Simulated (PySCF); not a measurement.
Geometry:
| atom | x (Å) | y (Å) | z (Å) |
| --- | --- | --- | --- |
| In1 | 0.002 | 0.011 | -1.320 |
| N2 | -0.010 | -0.009 | 1.126 |
| C3 | 0.738 | -1.180 | 1.565 |
| C4 | 0.624 | 1.220 | 1.587 |
| C5 | -1.396 | -0.079 | 1.567 |
| H6 | 0.772 | -1.249 | 2.670 |
| H7 | 1.767 | -1.129 | 1.184 |
| H8 | 0.269 | -2.090 | 1.169 |
| H9 | 1.651 | 1.274 | 1.201 |
| H10 | 0.067 | 2.088 | 1.209 |
| H11 | 0.657 | 1.270 | 2.693 |
| H12 | -1.951 | 0.792 | 1.190 |
| H13 | -1.867 | -0.988 | 1.165 |
| H14 | -1.471 | -0.097 | 2.672 |
| C15 | 2.175 | 0.010 | -1.572 |
| H16 | 2.420 | 0.113 | -2.641 |
| H17 | 2.634 | -0.928 | -1.221 |
| H18 | 2.655 | 0.852 | -1.048 |
| C19 | -1.080 | 1.892 | -1.594 |
| H20 | -1.281 | 2.049 | -2.666 |
| H21 | -0.499 | 2.758 | -1.241 |
| H22 | -2.054 | 1.891 | -1.079 |
| C23 | -1.093 | -1.861 | -1.607 |
| H24 | -2.131 | -1.794 | -1.248 |
| H25 | -0.604 | -2.714 | -1.110 |
| H26 | -1.135 | -2.095 | -2.683 |

Geometry: PBE0-D3(BJ)/def2-SVP; GIAO shifts from PySCF 2.14.0 with density-fitted response routines, gas phase, scalar relativity only through the core potential, averaged over equivalent atoms.

At KT2/pcSseg-1 (def2-TZVP on In) (259 basis functions, 2.3 min wall time on 1 thread of an Intel Xeon Platinum 8259CL, shared host):
```tsv
atoms	δ (ppm)
N2	49.4
C3/C4/C5	48.2
C15/C19/C23	-10.9
H6/H7/H8/H9/H10/H11/H12/H13/H14	2.23
H16/H17/H18/H20/H21/H22/H24/H25/H26	-0.35
```

Chemical shifts δ = σref − σ; 15N (264.30 ppm) against NH3; 13C (183.22 ppm), 1H (31.18 ppm) vs TMS, all at this level.

Q: Estimate the result of repeating the calculation with PBE0/pcSseg-1 (def2-TZVP on In).

A: 
| atoms | δ at PBE0/pcSseg-1 (def2-TZVP on In) | change |
| --- | --- | --- |
| N2 | 40.7 | -8.7 |
| C3/C4/C5 | 47.0 | -1.2 |
| C15/C19/C23 | -12.8 | -1.9 |
| H6/H7/H8/H9/H10/H11/H12/H13/H14 | 2.15 | -0.08 |
| H16/H17/H18/H20/H21/H22/H24/H25/H26 | -0.44 | -0.09 |

Shifts are taken against calculated references (same method and geometry level): NH3 for 15N (σ = 265.67 ppm); TMS for 13C (σ = 184.41 ppm), 1H (σ = 31.27 ppm).

The largest change is at N2 (nitrogen bonded to 3 C, In). Cost: 259 basis functions, 110 s wall time on 1 thread of an Intel Xeon Platinum 8259CL, shared host.

In is described by an effective core potential, so it has no shielding of its own here; spin–orbit effects on the atoms bonded to it, which can be large, are absent, and the values of these neighbours are rough. Experimental scales use liquid or dissolved standards, which lie at an offset from isolated NH3 (liquid NH3: subtract about 20 ppm).
